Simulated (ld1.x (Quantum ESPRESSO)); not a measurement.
## ruthenium: ultrasoft pseudisation with LDA (PZ), scalar-relativistic reference atom.

Ru, ultrasoft, made with ld1.x (Quantum ESPRESSO) 7.5 (LDA (PZ), scalar-relativistic). Core [Ar] 3d10, reference 4s2 4p6 4d7 5s1 5p0. Waves: 4s (bound): rcut 1.30, rcutus 1.50 bohr; 5s (bound): rcut 1.30, rcutus 1.50 bohr; 4p (bound): rcut 1.50, rcutus 1.85 bohr; 5p (bound, empty): rcut 1.50, rcutus 1.85 bohr; 4d (bound): rcut 1.65, rcutus 2.25 bohr; 4d channel at 4.75 Ry: rcut 1.65, rcutus 2.25 bohr. Local part: all-electron potential smoothed inside 1.15 bohr (lloc = -1). Core correction: none. Augmentation charge: PSQ, radius 1.45 bohr.

Problem. Is a potential produced?

Solution. No. ld1.x (Quantum ESPRESSO) 7.5 stopped with "chargeps: negative rho": the spherical valence density built from the smooth waves and the augmentation charge turned negative at some radius.

Timing: the calculation behind this lasted 0.14 s of wall time on one thread (processor not recorded).
